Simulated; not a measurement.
## Nudged elastic band run: H$_{16}$C$_{41}$Cl$_{7}$F$_{3}$

The input (input.yaml):

```yaml
crystal:
  lattice:
    - [5.048742, 0.0, 0.0]
    - [0.0, 10.097485, 0.0]
    - [0.0, 0.0, 17.800934]
  atoms:
    - { symbol: H, position: [0.4277868, 0.0, 0.0561768] }
    - { symbol: H, position: [0.0722132, 0.0, 0.0561768] }
    - { symbol: H, position: [0.9277868, 0.0, 0.0561768] }
    - { symbol: H, position: [0.5722132, 0.0, 0.0561768] }
    - { symbol: H, position: [0.4277868, 0.25, 0.0561768] }
    - { symbol: H, position: [0.0722132, 0.25, 0.0561768] }
    - { symbol: H, position: [0.9277868, 0.25, 0.0561768] }
    - { symbol: H, position: [0.5722132, 0.25, 0.0561768] }
    - { symbol: H, position: [0.4277868, 0.5, 0.0561768] }
    - { symbol: H, position: [0.0722132, 0.5, 0.0561768] }
    - { symbol: H, position: [0.9277868, 0.5, 0.0561768] }
    - { symbol: H, position: [0.5722132, 0.5, 0.0561768] }
    - { symbol: H, position: [0.4277868, 0.75, 0.0561768] }
    - { symbol: H, position: [0.0722132, 0.75, 0.0561768] }
    - { symbol: H, position: [0.9277868, 0.75, 0.0561768] }
    - { symbol: H, position: [0.5722132, 0.75, 0.0561768] }
    - { symbol: C, position: [0.25, 0.0, 0.0918323] }
    - { symbol: C, position: [0.75, 0.0, 0.0918323] }
    - { symbol: C, position: [0.25, 0.25, 0.0918323] }
    - { symbol: C, position: [0.75, 0.25, 0.0918323] }
    - { symbol: C, position: [0.25, 0.5, 0.0918323] }
    - { symbol: C, position: [0.75, 0.5, 0.0918323] }
    - { symbol: C, position: [0.25, 0.75, 0.0918323] }
    - { symbol: C, position: [0.75, 0.75, 0.0918323] }
    - { symbol: C, position: [0.25, 0.125, 0.1419701] }
    - { symbol: C, position: [0.75, 0.125, 0.1419701] }
    - { symbol: C, position: [0.25, 0.375, 0.1419701] }
    - { symbol: C, position: [0.75, 0.375, 0.1419701] }
    - { symbol: C, position: [0.25, 0.625, 0.1419701] }
    - { symbol: C, position: [0.75, 0.625, 0.1419701] }
    - { symbol: C, position: [0.25, 0.875, 0.1419701] }
    - { symbol: C, position: [0.75, 0.875, 0.1419701] }
    - { symbol: C, position: [-0.00158469, 0.12507155, 0.18856888] }
    - { symbol: C, position: [0.50158484, 0.12507342, 0.18857226] }
    - { symbol: C, position: [0.00019126, 0.37470672, 0.19620108] }
    - { symbol: C, position: [0.49979815, 0.37470626, 0.19620266] }
    - { symbol: C, position: [-0.00161893, 0.62504105, 0.18857019] }
    - { symbol: C, position: [0.5016053, 0.62503928, 0.18857104] }
    - { symbol: C, position: [0.00018251, 0.87471454, 0.1961915] }
    - { symbol: C, position: [0.49982737, 0.87471854, 0.19619319] }
    - { symbol: C, position: [0.00331063, 0.00679497, 0.2425959] }
    - { symbol: C, position: [0.4966804, 0.00679769, 0.2425995] }
    - { symbol: C, position: [-0.00136567, 0.24145206, 0.24432134] }
    - { symbol: C, position: [0.50131767, 0.24145494, 0.24432594] }
    - { symbol: C, position: [0.00331492, 0.50681966, 0.24260647] }
    - { symbol: C, position: [0.4966767, 0.50681908, 0.24260419] }
    - { symbol: C, position: [-0.00132712, 0.74146909, 0.24432247] }
    - { symbol: C, position: [0.5013803, 0.74146798, 0.24432032] }
    - { symbol: C, position: [0.24999283, 0.04760407, 0.2854058] }
    - { symbol: C, position: [0.74999489, 0.03863675, 0.28640739] }
    - { symbol: C, position: [0.24997307, 0.20482503, 0.28782272] }
    - { symbol: C, position: [0.74997614, 0.19903424, 0.29188945] }
    - { symbol: C, position: [0.24999815, 0.54769176, 0.28547679] }
    - { symbol: C, position: [0.74999204, 0.53860253, 0.28640665] }
    - { symbol: C, position: [0.25004345, 0.70468851, 0.28774104] }
    - { symbol: C, position: [0.75001328, 0.69901435, 0.2918615] }
    - { symbol: Cl, position: [0.75005873, -0.03482129, 0.37427661] }
    - { symbol: Cl, position: [0.24991379, 0.30374942, 0.37226582] }
    - { symbol: Cl, position: [0.74991889, 0.21279898, 0.39359835] }
    - { symbol: Cl, position: [0.24515405, 0.5941994, 0.54612994] }
    - { symbol: Cl, position: [0.74990061, 0.46505574, 0.3742613] }
    - { symbol: Cl, position: [0.25004855, 0.80397934, 0.37231818] }
    - { symbol: Cl, position: [0.75002796, 0.71288562, 0.3936439] }
    - { symbol: C, position: [0.24858628, 0.53630634, 0.63924027] }
    - { symbol: F, position: [0.12641979, 0.62279201, 0.68544652] }
    - { symbol: F, position: [0.12381015, 0.41914935, 0.64488747] }
    - { symbol: F, position: [0.49878812, 0.52050829, 0.6639205] }
basis:
  ecutwfc: 420.0
kpoints:
  mp_grid: { grid: [3, 2, 1] }
hamiltonian:
  xc: pbe
  pseudopotentials: { kind: paw, paw: { folder: soft_1 } }
scf:
  occupations: { method: gaussian, width: 0.05 }
  lower_state_search: "off"
  max_iter: 65
neb:
  images: 5
  f_tol: 0.05
  initial_path: idpp
  max_iterations: 9
  spring: 1.0
  constraints:
    - { sites: [0, 1, 2, 3, 4, 5, 6, 7, 8, 9, 10, 11, 12, 13, 14, 15, 16, 17, 18, 19, 20, 21, 22, 23, 24, 25, 26, 27, 28, 29, 30, 31] }
  final_atoms:
    - { symbol: H, position: [0.42778688, 0.0, 0.05617683] }
    - { symbol: H, position: [0.07221316, 0.0, 0.05617683] }
    - { symbol: H, position: [0.92778692, 0.0, 0.05617683] }
    - { symbol: H, position: [0.5722132, 0.0, 0.05617683] }
    - { symbol: H, position: [0.42778688, 0.25, 0.05617683] }
    - { symbol: H, position: [0.07221316, 0.25, 0.05617683] }
    - { symbol: H, position: [0.92778692, 0.25, 0.05617683] }
    - { symbol: H, position: [0.5722132, 0.25, 0.05617683] }
    - { symbol: H, position: [0.42778688, 0.49999999, 0.05617683] }
    - { symbol: H, position: [0.07221316, 0.49999999, 0.05617683] }
    - { symbol: H, position: [0.92778692, 0.49999999, 0.05617683] }
    - { symbol: H, position: [0.5722132, 0.49999999, 0.05617683] }
    - { symbol: H, position: [0.42778688, 0.74999999, 0.05617683] }
    - { symbol: H, position: [0.07221316, 0.74999999, 0.05617683] }
    - { symbol: H, position: [0.92778692, 0.74999999, 0.05617683] }
    - { symbol: H, position: [0.5722132, 0.74999999, 0.05617683] }
    - { symbol: C, position: [0.25000002, 0.0, 0.09183226] }
    - { symbol: C, position: [0.75000006, 0.0, 0.09183226] }
    - { symbol: C, position: [0.25000002, 0.25, 0.09183226] }
    - { symbol: C, position: [0.75000006, 0.25, 0.09183226] }
    - { symbol: C, position: [0.25000002, 0.49999999, 0.09183226] }
    - { symbol: C, position: [0.75000006, 0.49999999, 0.09183226] }
    - { symbol: C, position: [0.25000002, 0.74999999, 0.09183226] }
    - { symbol: C, position: [0.75000006, 0.74999999, 0.09183226] }
    - { symbol: C, position: [0.25000002, 0.125, 0.14197008] }
    - { symbol: C, position: [0.75000006, 0.125, 0.14197008] }
    - { symbol: C, position: [0.25000002, 0.37499999, 0.14197008] }
    - { symbol: C, position: [0.75000006, 0.37499999, 0.14197008] }
    - { symbol: C, position: [0.25000002, 0.62499999, 0.14197008] }
    - { symbol: C, position: [0.75000006, 0.62499999, 0.14197008] }
    - { symbol: C, position: [0.25000002, 0.87499999, 0.14197008] }
    - { symbol: C, position: [0.75000006, 0.87499999, 0.14197008] }
    - { symbol: C, position: [-0.00524395, 0.12494034, 0.18825028] }
    - { symbol: C, position: [0.50526225, 0.12493731, 0.18825263] }
    - { symbol: C, position: [0.00113372, 0.37454607, 0.19696444] }
    - { symbol: C, position: [0.4988764, 0.3745505, 0.19696571] }
    - { symbol: C, position: [0.00138412, 0.62549045, 0.18855465] }
    - { symbol: C, position: [0.49860852, 0.62549743, 0.18855772] }
    - { symbol: C, position: [-0.0011469, 0.87454631, 0.19610375] }
    - { symbol: C, position: [0.50115193, 0.87454271, 0.19610705] }
    - { symbol: C, position: [-0.00106179, 0.00628255, 0.24226219] }
    - { symbol: C, position: [0.50111539, 0.00628018, 0.24226732] }
    - { symbol: C, position: [-0.00260323, 0.24025507, 0.24697752] }
    - { symbol: C, position: [0.50266022, 0.24025634, 0.24697977] }
    - { symbol: C, position: [0.00303967, 0.50832107, 0.24179602] }
    - { symbol: C, position: [0.49695146, 0.50832449, 0.24179781] }
    - { symbol: C, position: [-0.00140665, 0.74214006, 0.24414522] }
    - { symbol: C, position: [0.50136155, 0.74214152, 0.24415739] }
    - { symbol: C, position: [0.25002419, 0.05369316, 0.28069067] }
    - { symbol: C, position: [0.75004308, 0.03749333, 0.28744649] }
    - { symbol: C, position: [0.25002779, 0.19088311, 0.28297685] }
    - { symbol: C, position: [0.75005257, 0.1960168, 0.29404786] }
    - { symbol: C, position: [0.2499802, 0.54807511, 0.29147769] }
    - { symbol: C, position: [0.74999792, 0.53923856, 0.28333022] }
    - { symbol: C, position: [0.24995029, 0.71257395, 0.28782476] }
    - { symbol: C, position: [0.74999426, 0.69657547, 0.29246897] }
    - { symbol: Cl, position: [0.75013612, -0.04299219, 0.37278622] }
    - { symbol: Cl, position: [0.24907985, 0.23480843, 0.56002477] }
    - { symbol: Cl, position: [0.74973883, 0.20991598, 0.39878913] }
    - { symbol: Cl, position: [0.24985205, 0.50635822, 0.3883527] }
    - { symbol: Cl, position: [0.74995133, 0.43590622, 0.35902302] }
    - { symbol: Cl, position: [0.24970007, 0.80770232, 0.37085333] }
    - { symbol: Cl, position: [0.75015158, 0.6989958, 0.3947543] }
    - { symbol: C, position: [0.30426062, 0.29321192, 0.65185707] }
    - { symbol: F, position: [0.56409166, 0.29279419, 0.66845259] }
    - { symbol: F, position: [0.17930072, 0.21593814, 0.70282502] }
    - { symbol: F, position: [0.21333693, 0.41783018, 0.65973154] }
  order_check: false
```

Run as:

```bash
$ dft run input.yaml --threads 4 --pin off --max-ram 10240MiB --backend cpu --events-out ev --progress --plain --runs-dir out
```

Output, in part (warnings, iteration lines):

```
NEB end point (image 0): max|allowed force component| = 3.318e-2 eV/Å (the criterion of neb.relax_end_points is 1.000e-2)
WARN: NEB end point (image 6): max|allowed force component| = 1.107e-1 eV/Å (the criterion of neb.relax_end_points is 1.000e-2). That is over neb.f_tol: it is no minimum, so the barrier can be far off. Relax it first
NEB iter   1: max|band force component| = 3.841e0 eV/Å  barrier→ = 5.3374 eV  barrier← = 6.8777 eV  Δτ_max = 0.2000 Å  (188 SCF iters)
NEB iter   2: max|band force component| = 3.354e0 eV/Å  barrier→ = 4.1668 eV  barrier← = 5.7071 eV  Δτ_max = 0.2000 Å  (121 SCF iters)
NEB iter   3: max|band force component| = 1.725e0 eV/Å  barrier→ = 3.5677 eV  barrier← = 5.1079 eV  Δτ_max = 0.2000 Å  (98 SCF iters)
NEB iter   4: max|band force component| = 3.363e0 eV/Å  barrier→ = 3.2819 eV  barrier← = 4.8222 eV  Δτ_max = 0.1040 Å  (141 SCF iters)
NEB iter   5: max|band force component| = 8.893e-1 eV/Å  barrier→ = 3.0028 eV  barrier← = 4.5431 eV  Δτ_max = 0.2000 Å  (121 SCF iters)
NEB iter   6: max|band force component| = 1.217e0 eV/Å  barrier→ = 2.6337 eV  barrier← = 4.1740 eV  Δτ_max = 0.1006 Å  (125 SCF iters)
NEB iter   7: max|band force component| = 1.115e0 eV/Å  barrier→ = 2.4022 eV  barrier← = 3.9424 eV  Δτ_max = 0.1006 Å  (99 SCF iters)
NEB iter   8: max|band force component| = 3.413e0 eV/Å  barrier→ = 2.4703 eV  barrier← = 4.0106 eV  Δτ_max = 0.0505 Å  (105 SCF iters)
NEB iter   9: max|band force component| = 7.965e-1 eV/Å  barrier→ = 2.2575 eV  barrier← = 3.7977 eV  Δτ_max = 0.1006 Å  (93 SCF iters)
Error: NEB band did not converge after 9 iterations: max|band force component| = 7.96e-1 eV/Å (threshold 5.0e-2); raise `neb.max_iterations` in a new run, which can start from the last band evaluated (`neb.initial_path`, with `crystal.atoms` and `neb.final_atoms` set to its first and last images), …
```

The run ended unconverged. The band didn't meet its force threshold, so its energies are provisional: the largest band force was still 0.80 eV/Å, and over the last iterations the top moved between 2.26 and 2.47 eV. Neighbouring images lie up to 2.3 Å apart, so the band is torn or far too coarse. The end points aren't both relaxed to the band's threshold either. Limits of this set-up: coarse k mesh, slab without dipole correction, a typed lattice constant that wasn't relaxed here.

Final band (atoms are numbered from 1 in the order of the input):

```csv
image,path coordinate (Å),energy (eV),C51–Cl58 (Å),Cl60–C64 (Å),C53–Cl60 (Å)
0,0.00,0.00,1.80,1.76,4.66
1,2.04,0.08,3.09,1.75,4.71
2,4.32,2.20,4.03,2.54,4.70
3,6.21,2.26,4.27,4.06,3.72
4,8.06,2.09,5.04,4.03,3.38
5,10.19,-1.52,5.28,5.02,1.78
6,12.32,-1.54,4.95,5.17,1.78
```

Time of the run: 31 min on 4 threads of Arm Neoverse V2, with other jobs on the host, peak memory 6.1 GiB.
